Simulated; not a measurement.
Final energies of [C4H5Si]+ in kcal/mol relative to the state "singlet", each level at its own relaxed geometry (unnamed code in def2-TZVP; open shells unrestricted; singlets unrestricted at PBE, unrestricted at r2SCAN, unrestricted at B3LYP (VWN5), unrestricted at PBE0). An optimiser finds the nearest stationary point, so a lower structure may exist.

The multiplicity alone is fixed; the levels may sit in different spatial states of the open shells.

The structure taken as zero, at PBE0/def2-TZVP:

```xyz
10

C     -0.3041    -1.1588    -0.0456
C      1.0084    -0.9548    -0.2377
Si     1.1379     0.8482    -0.1120
C     -0.5993     1.2597     0.1975
C     -1.1823     0.0509     0.1920
H     -0.7638    -2.1429    -0.0524
H      1.7416    -1.7273    -0.4168
H      2.3169     1.7270    -0.2282
H     -1.1089     2.1989     0.3546
H     -2.2465    -0.1007     0.3487
```
Charge +1, spin multiplicity 1.

```json
[
 {"state": "triplet", "ends at PBE0 as": "bonds of the start (C2v)", "PBE": "19.3", "r2SCAN": "14.9", "B3LYP (VWN5)": "20.1", "PBE0": "19.1"},
 {"state": "singlet", "ends at PBE0 as": "bonds of the start (C2v)", "PBE": "0.0", "r2SCAN": "0.0", "B3LYP (VWN5)": "0.0", "PBE0": "0.0"}
]
```
